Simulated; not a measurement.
Reactions of `CBCCCl`.

Isolated molecules relaxed with PBE0-D4/def2-TZVP; ΔE leaves out vibrations. CBS: MP2 limit from def2 TZ/QZ plus the TZ coupled-cluster correction, frozen cores. This one scheme is used for every species. Double bonds are as drawn, so ΔE can hold a change between cis and trans. Functionals use def2-TZVPP. def2 core potentials past Kr. For I outer-core shells are correlated without core-valence functions, which leaves a few kJ/mol of doubt a bond. Each species was taken in one conformer, which may not be the lowest.

```
                                           reaction  CCSD(T)/CBS(def2) (kJ/mol)
                     `CBCCCl` + H₂O → `CBCCO` + HCl                          33
          `CBCCCl` + `C=CCl` → `CB/C=C/Cl` + `CCCl`                           ?
                    `CBCCCl` + H₂O → `CBO` + `CCCl`                        -140
    `CBCCCl` + `BN[SiH2]C` → `CBN[SiH2]C` + `BCCCl`                           8
                    `CBCCCl` + H₂O → `OBCCCl` + CH₄                        -141
                    `CBCCCl` + H–F → `CBCF` + `CCl`                           ?
                     `CBCCCl` + HI → `ClCCI` + `BC`                          44
                              `CBCCCl` → `CB(C)CCl`                         -47
`CBCCCl` + `C=NC[SiH3]` → `BCCCl` + `C/C=N/C[SiH3]`                           ?
                              `CBCCCl` → `CC(C)BCl`                        -105
```

Task: Fill in the missing values. (Estimate.)

Result: the program gave: `CBCCCl` + `C=CCl` → `CB/C=C/Cl` + `CCCl`: -29.3 kJ/mol; `CBCCCl` + H–F → `CBCF` + `CCl`: +67.3 kJ/mol; `CBCCCl` + `C=NC[SiH3]` → `BCCCl` + `C/C=N/C[SiH3]`: +28.9 kJ/mol.

Largest T1 diagnostic: 0.012, for `CBO`.

Wall-clock times of runs on species here (2 to 15 atoms): PBE0-D4/def2-TZVPP single point (23 runs), 0.15 to 5 s each; PBE0-D4/def2-TZVP vibrational analysis (19 runs), 0.8 s to 3.8 min each. They ran on 2 to 4 threads of various AMD EPYC, Arm Neoverse and Intel Xeon processors (where recorded). Some hosts were shared, and the program was a development build.
